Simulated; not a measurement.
Mulliken charges of `O=C1O[SiH]1F` from PBE/def2-TZVPP (PBE0-D4/def2-TZVP geometry).

| atom | x (Å) | y (Å) | z (Å) | charge (e) |
| --- | --- | --- | --- | --- |
| O1 | 0.022 | -2.278 | -0.379 | -0.161 |
| C2 | 0.057 | -1.123 | -0.164 | 0.134 |
| O3 | 1.163 | -0.303 | 0.122 | -0.217 |
| Si4 | -0.224 | 0.640 | 0.105 | 0.527 |
| F5 | -0.354 | 1.676 | -1.076 | -0.238 |
| H6 | -0.622 | 1.324 | 1.346 | -0.044 |

By hand: the dipole of these point charges (1 e Å = 4.8032 D).

Σ q r = (-0.255, 0.162, 0.265) e Å, of length 0.402 e Å = 1.93 D.

How does the dipole of the full density compare? (An estimate is asked.)

The program gave: (-0.231, 0.526, 0.260) e Å, 3.03 D; the point charges give 0.64 times that, at 33° from its direction.

Point charges leave out the atoms' own dipoles, such as those of lone pairs, and Mulliken's split depends on the basis, so the two needn't agree.

Wall-clock times of runs on this molecule (6 atoms): PBE0-D4/def2-TZVPP single point, 2.5 s; PBE0-D4/def2-TZVP relaxation, 39 s; PBE0-D4/def2-TZVP vibrational analysis, 88 s. They ran on 2 threads of Arm Neoverse V1. The hosts were shared, and the program was a development build.
